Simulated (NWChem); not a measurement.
System: BH$_{3}$OCl$_{2}$; SMILES of its parts ClBCl.O

Here is an NWChem input.

```
start job
memory heap 200 mb stack 900 mb global 1100 mb
geometry units angstroms
  B      0.637104    -0.030074    -0.121627
  H      1.743191    -0.395048    -0.277178
  Cl     0.036097    -0.139090     1.593769
  Cl    -0.550553    -0.662787    -1.348464
  O      0.588970     1.591361    -0.400851
  H      0.238016     1.967897     0.426277
  H     -0.068672     1.694120    -1.111856
end
basis spherical
  * library def2-svp
end
dft
  xc xpbe96 cpbe96
  disp vdw 4
  iterations 150
end
driver
  maxiter 120
end
task dft optimize
task dft freq
```

NWChem printed, in part:

```
             Northwest Computational Chemistry Package (NWChem) 7.3.0
             --------------------------------------------------------

 CS  symmetry detected

                             Geometry "geometry" -> ""
                             -------------------------

 Output coordinates in angstroms (scale by  1.889725989 to convert to a.u.)

  No.       Tag          Charge          X              Y              Z
 ---- ---------------- ---------- -------------- -------------- --------------
    1 B                    5.0000     0.19796236     0.59796898     0.00000000
    2 H                    1.0000     0.33761162     1.76472889     0.00000000
    3 Cl                  17.0000    -0.53649182    -0.07850699     1.52275669
    4 Cl                  17.0000    -0.53649182    -0.07850699    -1.52275669
    5 O                    8.0000     1.69040037    -0.09626664     0.00000000
    6 H                    1.0000     1.69504772    -0.65760158     0.79606289
    7 H                    1.0000     1.69504772    -0.65760158    -0.79606289

 Effective nuclear repulsion energy (a.u.)     201.8353258367

      Symmetry information
      --------------------

 Group name             Cs
 Group number              2
 Group order               2
 No. of unique centers     5

                                Z-matrix (autoz)
                                --------

 Units are Angstrom for bonds and degrees for angles

[...]

      ----------------------
      Optimization converged
      ----------------------

  Step       Energy      Delta E   Gmax     Grms     Xrms     Xmax
  ---- ---------------- -------- -------- -------- -------- --------
@    6   -1021.50137449 -7.5D-07  0.00018  0.00004  0.00068  0.00139
                                     ok       ok       ok       ok

                                Z-matrix (autoz)
                                --------

 Units are Angstrom for bonds and degrees for angles

[...]

 Rotational Constants
 --------------------
 A=   0.207781 cm-1  (  0.298944 K)
 B=   0.094695 cm-1  (  0.136242 K)
 C=   0.069797 cm-1  (  0.100420 K)

 Temperature                      =   298.15K
 frequency scaling parameter      =   1.0000

 Zero-Point correction to Energy  =   25.364 kcal/mol  (  0.040421 au)
 Thermal correction to Energy     =   28.774 kcal/mol  (  0.045854 au)
 Thermal correction to Enthalpy   =   29.366 kcal/mol  (  0.046798 au)

 Total Entropy                    =   74.952 cal/mol-K
   - Translational                =   39.699 cal/mol-K (mol. weight =  99.9654)
   - Rotational                   =   26.554 cal/mol-K (symmetry #  =        1)
   - Vibrational                  =    8.699 cal/mol-K

 Cv (constant volume heat capacity) =   18.012 cal/mol-K
   - Translational                  =    2.979 cal/mol-K
   - Rotational                     =    2.979 cal/mol-K
   - Vibrational                    =   12.053 cal/mol-K

[normal modes left out]

 ----------------------------------------------------------------------------
 Normal Eigenvalue ||           Projected Infra Red Intensities
  Mode   [cm**-1]  || [atomic units] [(debye/angs)**2] [(KM/mol)] [arbitrary]
 ------ ---------- || -------------- ----------------- ---------- -----------
    1       -0.000 ||    0.006311           0.146         6.152       0.951
    2       -0.000 ||    0.000482           0.011         0.470       0.073
    3       -0.000 ||    0.001574           0.036         1.534       0.237
    4       -0.000 ||    0.001572           0.036         1.532       0.237
    5        0.000 ||    0.000091           0.002         0.088       0.014
    6        0.000 ||    0.001470           0.034         1.433       0.221
    7      218.318 ||    0.043309           0.999        42.220       6.525
    8      227.737 ||    0.001058           0.024         1.031       0.159
    9      253.481 ||    0.000946           0.022         0.922       0.143
   10      348.064 ||    0.021335           0.492        20.799       3.214
   11      537.531 ||    0.180314           4.160       175.780      27.167
   12      608.685 ||    0.041656           0.961        40.608       6.276
   13      628.904 ||    0.122886           2.835       119.795      18.514
   14      796.641 ||    0.216072           4.985       210.638      32.554
   15      876.873 ||    0.017519           0.404        17.078       2.639
   16      994.267 ||    0.120952           2.790       117.910      18.223
   17     1057.707 ||    0.182249           4.205       177.665      27.458
   18     1532.808 ||    0.079158           1.826        77.168      11.926
   19     2595.738 ||    0.128930           2.975       125.687      19.425
   20     3495.527 ||    0.042881           0.989        41.802       6.461
   21     3578.792 ||    0.183072           4.224       178.468      27.582
 ----------------------------------------------------------------------------
```

Level: PBE-D3(BJ)/def2-SVP.
